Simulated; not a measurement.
No46+, 56 electrons, occupied as [Kr] 4d9 4f10 5f1 (not the ground configuration). Calculated with a radial shooting solver on a logarithmic mesh with Libxc functionals: scalar-relativistic Kohn-Sham, LDA (Slater exchange, Perdew-Wang correlation), spin-polarised, spherical densities, point nucleus; open shells are filled with parallel spins first (spin-orbit coupling, left out, can overturn this in heavy ions).

Normalised radial functions P(r) = r R(r), r in bohr:

r	4f up	4f down	5f down
0.001585	0.0000	0.0000	0.0000
0.002048	0.0000	0.0000	0.0000
0.002666	0.0000	0.0000	0.0000
0.003444	0.0000	0.0000	0.0000
0.004485	0.0000	0.0000	0.0000
0.005793	0.0001	0.0001	0.0001
0.007483	0.0003	0.0003	0.0002
0.009744	0.0007	0.0007	0.0005
0.01259	0.0018	0.0018	0.0013
0.01639	0.0046	0.0046	0.0034
0.02117	0.0109	0.0109	0.0081
0.02735	0.0255	0.0255	0.0189
0.03561	0.0590	0.0590	0.0436
0.046	0.1269	0.1270	0.0933
0.0599	0.2631	0.2632	0.1918
0.07737	0.4954	0.4955	0.3558
0.09995	0.8532	0.8532	0.5962
0.1301	1.3326	1.3320	0.8817
0.1681	1.7933	1.7913	1.0629
0.2189	2.0541	2.0514	0.9277
0.2828	1.9177	1.9168	0.3201
0.3682	1.3871	1.3892	-0.6676
0.4756	0.7431	0.7460	-1.4524
0.6144	0.2674	0.2690	-1.5125
0.8	0.0539	0.0544	-0.8950
1.033	0.0057	0.0058	-0.2949
1.346	0.0002	0.0002	-0.0439
1.738	0.0000	0.0000	-0.0027

4f up: eigenvalue -2402.6 eV, 0 radial nodes, <r> = 0.270 bohr, 90 % of the charge inside 0.405 bohr. 4f down: eigenvalue -2389.8 eV, 0 radial nodes, <r> = 0.270 bohr, 90 % of the charge inside 0.406 bohr. 5f down (empty): eigenvalue -1400.7 eV, 1 radial node at r = 0.310 bohr, <r> = 0.547 bohr, 90 % of the charge inside 0.785 bohr.

The run behind this needed 0.33 s on one thread of Arm Neoverse N1. The host was shared, so the time is rough.
